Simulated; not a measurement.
Consider the ligand exchange at the Al–Se bond: `[CH3][Al]([OH])[SeH]` + `[GaH2][SeH]` → `[CH3][Al]([OH])[Se][GaH2]` + H₂Se.

Calculated with an electronic-structure code (gas phase, PBE0-D4/def2-TZVP geometries, no zero-point term in ΔE). CCSD(T)/CBS adds triple-zeta CCSD(T) − MP2 to the extrapolated MP2 energy (def2 sets, frozen cores). For Ga, Se outer-core shells are correlated without core-valence functions, which leaves a few kJ/mol of doubt a bond. Scalar relativity is left out up to krypton. Each species was taken in one conformer, which may not be the lowest. Close contacts that the SMILES don't draw, and that count in the energies: Ga···O 2.10 Å in `[CH3][Al]([OH])[Se][GaH2]`.

```
                    species  HF/def2-QZVPP energy (Eh)
     `[CH3][Al]([OH])[SeH]`                -2757.64287
              `[GaH2][SeH]`                -4324.95483
`[CH3][Al]([OH])[Se][GaH2]`                -4681.55490
                       H₂Se                -2401.05204
```

(1) Work out ΔE.

Largest T1 diagnostic among the species: 0.012.

Results:

(1) ΔE = (-4681.55490) + (-2401.05204) − (-2757.64287) − (-4324.95483) = -0.00924 Eh = -0.25 eV. CCSD(T)/CBS gives -0.38 eV.

Leaving LDA and LC-ωPBE aside and taking each functional with its dispersion term where it has one, the values, not all of them listed here, spread over 0.19 eV, from PBE-QIDH to BLYP-D4. LDA lies −0.19 eV from PBE without D4. The D4 term adds −0.09 eV with B3LYP and −0.05 eV with PBE0; it sums over pairs of atoms, weighted by their polarisabilities, and B3LYP, whose exchange is more repulsive, gets the larger term. From BLYP to BHLYP (50 % exact exchange), in def2-TZVPP and without D4, ΔE moves by −0.17 eV.

B3LYP here is the variant with VWN-RPA as its local correlation; programs differ in this.

Wall-clock times of runs on species here (3 to 11 atoms): BLYP-D4/def2-TZVPP single point (4 runs), 0.5 to 7 s each on 2 to 4 threads, plus one NVIDIA H100 GPU for one of the runs; PBE0-D4/def2-TZVP vibrational analysis (4 runs), 4.5 s to 3.2 min each on 2 to 4 threads, plus one NVIDIA H100 GPU for one of the runs. The processor was AMD EPYC 7R13 (where recorded). Some hosts and some GPUs were shared with other jobs. The program was a development build.
